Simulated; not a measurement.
The cluster Ge₃H₅⁻. Total charge -1; singlet. Geometry relaxed at PBE-D4/def2-SVPD.

```xyz
8

Ge    1.2703    0.1267    1.9156
Ge   -0.7000   -1.2887   -1.7797
Ge    0.1763    0.3456   -0.2277
H     1.1213    1.2944   -1.0931
H     0.0333   -0.1873    2.8731
H    -2.0686   -1.6948   -1.0671
H    -1.2815   -0.2752   -2.8688
H     1.4488    1.6792    2.2477
```

The restricted singlet is unstable towards broken spin symmetry in Hartree–Fock (as tested in another run); at PBE-D4/def2-SVPD this wasn't settled. The structure comes from a short search, and lower isomers may exist.

Q: Estimate the harmonic wavenumbers at RKS PBE-D4/def2-SVPD (unscaled). Is this a minimum?

A: 63, 135, 191, 201, 202, 340, 416, 426, 520, 544, 691, 826, 856, 1834, 1845, 1859, 1865, 1881 cm⁻¹. Yes, no mode is imaginary beyond noise. Zero-point energy 87.9 kJ/mol. It took 69 s on 4 threads of Arm Neoverse V1 on a shared host.
